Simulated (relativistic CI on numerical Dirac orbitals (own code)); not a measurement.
# Slater and spin-orbit integrals, At⁸¹⁺

Method of calculation: Dirac-Coulomb-Breit CI, orbitals from a KLI potential per configuration, QED by a radiative potential, unscaled Slater integrals (own radial code, finite nucleus).

Slater integrals F^k, G^k are unscaled and averaged over j, outside the closed core 1s2; ζ comes from projecting the Hamiltonian with its Breit term on Σ l·s of the shell.

- 2s 2p: G^1(2s,2p) = 1.8288e+06, ζ(2p) = 1.5196e+07 cm⁻¹; <r>(2s) = 0.06114, <r^2>(2s) = 0.004475, <r>(2p) = 0.05523, <r^2>(2p) = 0.003741 (bohr units).
- 2p2: F^2(2p,2p) = 1.6802e+06, ζ(2p) = 1.5173e+07 cm⁻¹; <r>(2p) = 0.05527, <r^2>(2p) = 0.003746 (bohr units).
- 2p 3s: ζ(2p) = 1.5323e+07, G^1(2p,3s) = 189960 cm⁻¹; <r>(2p) = 0.05511, <r^2>(2p) = 0.003726, <r>(3s) = 0.1443, <r^2>(3s) = 0.02392 (bohr units).

Averages of the first 10 configurations, taken without configuration mixing, which lowers the lowest level and can move excited configurations by several eV; other configurations of the list can lie among them:

```tsv
Configuration	Parity	States	Average energy above the lowest level (eV)
2s2	even	1	11.7
2s 2p	odd	12	2140.3
2p2	even	15	4345.0
2p 3s	odd	12	17431.0
2p 3p	even	36	18071.1
2s 3s	even	4	15267.1
2s 3p	odd	12	15915.4
2s 3d	even	20	16365.3
2s 4s	even	4	20443.5
2s 4p	odd	12	20712.0
```

Timing: the run behind this took 0.37 s of wall time on one thread (processor not recorded).
